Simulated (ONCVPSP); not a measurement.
## Pseudopotential generation for Ca: ONCV, LDA (Perdew-Zunger), fully relativistic.

ONCVPSP 4.0.1 input, shortened (lines: element, Z, core and valence counts, functional; n l f; lmax; l rc ep ncon nbas qcut; lloc lpopt rc5 dvloc0; l nproj debl; icmod fcfact rcfact), LDA (Perdew-Zunger), fully relativistic:

```
  Ca 20.00    5    1        3      upf
    1    0    2.00
    2    0    2.00
    2    1    6.00
    3    0    2.00
    3    1    6.00
    4    0    1.00
    3
    0    2.25    0.00    4    9    3.40
    1    2.45    0.08    4    7    3.90
    2    2.20    0.30    4    7    4.80
    3    2.10    0.19    4    7    4.90
    4    5    1.45    0.00
    0    3    2.80
    1    2    0.40
    2    2    2.40
    3    2    2.10
    0    0.00    0.00
```

Open shells are filled in proportion to 2j + 1.

All-electron outer shells of the reference configuration (LDA (Perdew-Zunger), scalar-relativistic, ld1.x):

```json
{"shell": "4s", "level (eV)": "-9.17", "outermost node (bohr)": "1.42", "outermost maximum (bohr)": "3.09"}
```

Q: Is a potential produced?

A: No. ONCVPSP 4.0.1 stopped with "optimize: ERROR ps0norm > uunorm, code will stop": the continuity conditions at rc already need more norm inside rc than the all-electron wave has, so norm conservation cannot be met. It happened in the s channel.

Run time: the ONCVPSP run behind this lasted 0.58 s of wall time on one thread (processor not recorded).
